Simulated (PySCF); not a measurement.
**Correlation energy of Cm⁶⁸⁺ (curium, charge +68)**

Starting occupation: [Ar] 3d10. All numbers are calculated (PySCF 2.14, X2C-1e with screened-nucleus spin-orbit coupling, Gaussian nucleus, in an even-tempered Gaussian basis (17 s from 8.4 bohr⁻², ratio 2.6; 15 p from 11 bohr⁻², ratio 2.6; 10 d from 11 bohr⁻², ratio 2.6; 5 f from 11 bohr⁻², ratio 2.8)). Frozen: [Ar]; 10 electrons correlated; the 94 highest virtual spinors left out.

MP2 pair energies summed by pair of shells (mhartree):

| pair | energy | share (%) |
| --- | --- | --- |
| 3d3/2-3d5/2 | -191.82 | 49.5 |
| 3d5/2-3d5/2 | -136.25 | 35.2 |
| 3d3/2-3d3/2 | -59.15 | 15.3 |

Total MP2 correlation energy: -387.22 mhartree.

The virtual space was cut to 70 spinors, which keep -382.67 of the -387.22 mhartree of MP2 correlation.

```
  level  correlation energy (mhartree)
   CCSD                        -380.09
    (T)                          -0.08
CCSD(T)                        -380.17
```

Diagnostics: T1 = 2.7e-05, largest double amplitude 0.004.

Cost of the coupled-cluster step: 110 s of wall time on 1 thread of Neoverse-N1 (shared host), for 10 occupied and 70 virtual spinors.

At this charge the one-electron X2C treatment keeps the bare 1/r₁₂, with no two-electron picture change or Breit term. The effect here is smaller than on the frozen 1s shell.
